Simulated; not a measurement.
Input (RI-MP2/def2-TZVPPD):
A basis named .json is the Basis Set Exchange file of that set.

Input:
```yaml
crystal:
  periodic: [false, false, false]
  atoms:
    - {symbol: In, position_ang: [0.00000000, 0.00000000, 0.00000000]}
    - {symbol: F, position_ang: [-0.00000000, -0.00000000, -1.85519970]}
    - {symbol: F, position_ang: [0.00000000, 0.00000000, 1.85519970]}
basis:
  gaussian:
    orbitals: def2-TZVPPD.json
    fitting: {mean_field: def2-universal-jkfit, correlation: def2-TZVPPD-RIFIT.json}
total_charge: 1
magnetization: {spin_polarized: false}
correlation: {method: mp2, electrons: outside_noble_gas}
```

Output:

```
Functional definition: HF
integrals: 0.06 GiB planned
372 factors; integrals over basis functions are off by at most 1.6e0 eV
384 factors; integrals over basis functions are off by at most 5.4e-1 eV
mean field: 0.27 GiB planned
mean field evaluation 1: about -10545.6022 eV, gradient 8.3e1 eV
mean field evaluation 2: about -10548.6218 eV, gradient 7.2e1 eV
mean field evaluation 4: about -10555.5737 eV, gradient 8.2e-1 eV
mean field evaluation 8: about -10555.5771 eV, gradient 1.5e-6 eV
mean field -10555.57706798 eV, -387.9103024210 hartree, gradient 1.5e-6 eV, S^2 0.000000; 0 other end points of the search recorded, 0 dependent functions left out
11 core orbitals not correlated, not the lowest: weight in the atoms' cores, before any rotation towards them, 0.877 or more for the frozen orbitals, at most 0.096 for the correlated occupied ones
reference -10555.57706798 eV, -387.9103024210 hartree; 8, 8 occupied and 117, 117 virtual orbitals, 384 factors
second order -15.46348402 eV of doubles, -0.00000000 eV of singles
Total energy: -10571.04055200 eV, -388.4785749774 hartree
```

It need not be the lowest isomer of its formula.
